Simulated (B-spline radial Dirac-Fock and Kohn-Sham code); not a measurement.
Scattering functions of Th⁴⁴⁺

System: the Th⁴⁴⁺ ion in the configuration [Kr] 4d10.

Method: Dirac-Fock densities. Computed with an atomic code on a B-spline grid. f₀ is the Fourier transform of the spherical electron density, S the Waller-Hartree incoherent function, and s = sin θ/λ. The electron scattering factor follows from the Mott-Bethe formula f_e = 0.023934 Å⁻¹·(Z − f₀)/s².

```
s (Å⁻¹)      f₀       S  f_e (Å)
      0  46.000   0.000        –
   0.05  45.951   0.040  421.709
    0.1  45.804   0.159  105.779
   0.15  45.561   0.356   47.271
    0.2  45.224   0.626   26.792
   0.25  44.797   0.967   17.310
    0.3  44.283   1.372   12.158
   0.35  43.688   1.835    9.048
    0.4  43.017   2.350    7.028
   0.45  42.277   2.910    5.641
    0.5  41.474   3.508    4.646
    0.6  39.709   4.790    3.344
    0.7  37.782   6.142    2.551
    0.8  35.753   7.522    2.029
    0.9  33.682   8.898    1.664
      1  31.622  10.246    1.397
    1.1  29.620  11.555    1.194
    1.2  27.712  12.820    1.035
    1.4  24.283  15.223    0.802
    1.6  21.452  17.472    0.641
    1.8  19.213  19.574    0.523
      2  17.477  21.520    0.434
    2.5  14.526  25.613    0.289
      3  12.355  28.665    0.206
    3.5  10.355  30.994    0.156
      4   8.574  32.878    0.122
      5   6.139  35.819    0.080
      6   4.969  38.014    0.057
```

f₀ starts at the number of electrons, 46, and has fallen to half at s ≈ 1.49 Å⁻¹. The sum of ⟨r²⟩ over the electrons is 2.667 bohr². For an ion f_e diverges as s goes to zero, because of the net charge.
